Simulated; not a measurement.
Reactions of `FC(F)([SiH3])[SiH3]`.

Gas-phase electronic energies from the program, PBE0-D4/def2-TZVP geometries. CCSD(T)/CBS is the MP2 limit (def2-TZVPP, def2-QZVPP) plus CCSD(T) − MP2 in def2-TZVPP, frozen cores. This one scheme is used for every species. Double bonds are as drawn, so ΔE can hold a change between cis and trans. DFT in def2-TZVPP. B3LYP here is the variant with VWN-RPA as its local correlation; programs differ in this. Each species was taken in one conformer, which may not be the lowest.

| reaction | MP2/CBS(def2) (kJ/mol) | ωB97X-V (kJ/mol) | B3LYP-D4 (kJ/mol) |
| --- | --- | --- | --- |
| `FC(F)([SiH3])[SiH3]` + NH₃ → `NC(F)([SiH3])[SiH3]` + H–F | -50 | -30 | -31 |
| `FC(F)([SiH3])[SiH3]` + `CC(N)O` → `CC(N)O[SiH3]` + `FC(F)[SiH3]` | -120 | -114 | -116 |
| `FC(F)([SiH3])[SiH3]` → `F[SiH2]C(F)[SiH3]` | -223 | -198 | -200 |
| `FC(F)([SiH3])[SiH3]` + `C=NC=N` → `C=N/C=N/[SiH3]` + `FC(F)[SiH3]` | -75 | -67 | -67 |
| `FC(F)([SiH3])[SiH3]` + `C=C(C)Cl` → `C/C(Cl)=C\[SiH3]` + `FC(F)[SiH3]` | -34 | -27 | -26 |

Problem. Give the CCSD(T)/CBS values in the same order. (Best estimate.)

Solution. The program gave: -40, -115, -212, -66, -29 kJ/mol.

Largest T1 diagnostic: 0.015, for `C=N/C=N/[SiH3]`.

Wall-clock times of runs on species here (2 to 14 atoms): PBE0-D4/def2-TZVPP single point (12 runs), 0.15 to 3.3 s each; CCSD(T)/def2-TZVPP single point (12 runs), 0.25 s to 3.3 min each. They ran on 2 to 4 threads of various AMD EPYC, Arm Neoverse and Intel Xeon processors (where recorded). Some hosts were shared with other jobs. The program was a development build.
